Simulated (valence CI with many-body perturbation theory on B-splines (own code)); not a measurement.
The numbers below are computed, except where a source is named.
**Ts110+: what each term of the Hamiltonian does**

Method: configuration interaction combined with many-body perturbation theory (CI+MBPT): five valence electrons over a frozen Dirac-Fock core [He], a basis of 9 s, 9 p, 8 d, 6 f, 3 g, 1 h functions for each j, with the one-electron correlation potential Σ1, the two-electron term Σ2, the three-electron term Σ3, Breit, model QED; selected CI, second order for the rest (own B-spline code, finite nucleus).

No measured spectrum was set against this ion. As an estimate, large intervals hold to a few tenths of a per cent, small ones and those within an open d or f shell to about a per cent. Among the levels kept, up to 970 cm⁻¹ of a level comes from second order outside the variational space, and about a tenth of that is noise between levels of different J, which matters for small intervals. The start configuration was taken from a lighter ion of the sequence.

Each rung adds one term. CI alone is the Dirac-Coulomb CI over the frozen core; QED comes last and gives the full result, which names the levels. Energies are above (2s^2 2p1/2^2 2p3/2) J=3/2 on the same rung, in eV.

Levels are named by their leading jj configuration (3d3/2^4 stands for four electrons in 3d with j = 3/2), which in mixed levels can hold well under half, so a name can repeat and another be missing. Letters in brackets count levels of one name in rising energy.

```
                             Level  CI alone   + Σ1   + Σ2   + Σ3  + Breit   Full
        (2s^2 2p1/2 2p3/2^2) J=3/2     14578  14580  14580  14579    14395  14382
        (2s^2 2p1/2 2p3/2^2) J=5/2     14627  14628  14629  14628    14402  14389
        (2s^2 2p1/2 2p3/2^2) J=1/2     14698  14700  14700  14700    14528  14516
        (2s 2p1/2^2 2p3/2^2) J=5/2     15125  15125  15125  15124    15030  14926
        (2s 2p1/2^2 2p3/2^2) J=1/2     15296  15296  15295  15294    15250  15146
        (2s 2p1/2^2 2p3/2^2) J=3/2     15323  15323  15322  15321    15255  15151
           (2s^2 2p1/2^2 3s) J=1/2     20250  20250  20250  20250    20235  20247
        (2s^2 2p1/2^2 3p1/2) J=1/2     20414  20413  20414  20413    20432  20416
        (2s^2 2p1/2^2 3p3/2) J=3/2     24705  24706  24706  24705    24674  24657
        (2s^2 2p1/2^2 3d3/2) J=3/2     24859  24860  24860  24860    24830  24807
        (2s^2 2p1/2^2 3d5/2) J=5/2     25667  25667  25668  25667    25623  25602
              (2s^2 2p3/2^3) J=3/2     29380  29383  29384  29383    29042  29015
      (2s 2p1/2 2p3/2^3) J=3/2 [a]     29779  29780  29780  29779    29538  29421
          (2s 2p1/2 2p3/2^3) J=5/2     29864  29866  29866  29864    29566  29450
      (2s 2p1/2 2p3/2^3) J=3/2 [b]     29996  29998  29997  29996    29735  29618
          (2s 2p1/2 2p3/2^3) J=1/2     29983  29985  29985  29983    29740  29624
           (2p1/2^2 2p3/2^3) J=3/2     30577  30577  30575  30574    30447  30240
           (2s^2 2p1/2^2 4s) J=1/2     31712  31713  31713  31713    31674  31665
        (2s^2 2p1/2^2 4p1/2) J=1/2     31778  31778  31778  31778    31747  31726
        (2s^2 2p1/2^2 4p3/2) J=3/2     33526  33526  33526  33526    33485  33465
        (2s^2 2p1/2^2 4d3/2) J=3/2     33586  33586  33587  33586    33547  33524
        (2s^2 2p1/2^2 4d5/2) J=5/2     33932  33933  33933  33933    33887  33865
        (2s^2 2p1/2^2 4f5/2) J=5/2     33953  33953  33954  33953    33908  33884
        (2s^2 2p1/2^2 4f7/2) J=7/2     34105  34105  34106  34106    34059  34036
   (2s^2 2p1/2 2p3/2 3s) J=3/2 [a]     34902  34903  34904  34903    34695  34694
       (2s^2 2p1/2 2p3/2 3s) J=5/2     34945  34946  34947  34946    34700  34699
       (2s^2 2p1/2 2p3/2 3s) J=1/2     34924  34925  34926  34925    34714  34713
   (2s^2 2p1/2 2p3/2 3s) J=3/2 [b]     34957  34958  34959  34958    34719  34718
    (2s^2 2p1/2 2p3/2 3p1/2) J=1/2     35053  35054  35055  35054    34876  34847
(2s^2 2p1/2 2p3/2 3p1/2) J=3/2 [a]     35068  35070  35070  35069    34876  34847
    (2s^2 2p1/2 2p3/2 3p1/2) J=5/2     35099  35100  35101  35100    34877  34848
```

(1) How does the ionisation energy move along the ladder, and which term matters most?

Answers

(1) CI alone 44694, + Σ1 44694, + Σ2 44695, + Σ3 44694, + Breit 44648, + QED 44625 eV. The largest step is Breit, -46 eV.

The run behind this took 3.6 min of wall time on one thread of AMD EPYC 7R43 (Zen 3). The host was shared with other jobs, which can slow a run.
